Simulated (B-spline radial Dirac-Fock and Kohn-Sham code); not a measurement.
# What relativity does to the binding energies of Po⁴¹⁺

System: the Po⁴¹⁺ ion, [Kr] 4d7.

Both columns are ΔSCF binding energies of the configuration average from a radial B-spline solver: non-relativistic Hartree-Fock with a point nucleus, and Dirac-Fock with a finite nucleus and the Coulomb interaction alone, averaged over the two j levels with weights 2j+1.

| shell | Hartree-Fock (eV) | Dirac-Fock (eV) | shift (eV) | shift (%) |
| --- | --- | --- | --- | --- |
| 1s | 85462.8 | 95498.6 | +10035.74 | +11.74 |
| 2s | 16148.0 | 18875.8 | +2727.80 | +16.89 |
| 2p | 15608.6 | 16541.7 | +933.07 | +5.98 |
| 3s | 5295.6 | 6007.5 | +711.92 | +13.44 |
| 3p | 5042.5 | 5319.4 | +276.89 | +5.49 |
| 4s | 2386.4 | 2618.8 | +232.32 | +9.74 |
| 4p | 2267.6 | 2362.4 | +94.76 | +4.18 |
| 4d | 2062.5 | 2066.6 | +4.19 | +0.20 |

Relativity binds 1s, 2s, 2p, 3s, 3p, 4s, 4p, 4d more strongly, among those listed most of all 2s in relative terms.

Values without a named source are computed, but for edge energies of neutral atoms, which are taken from tables.
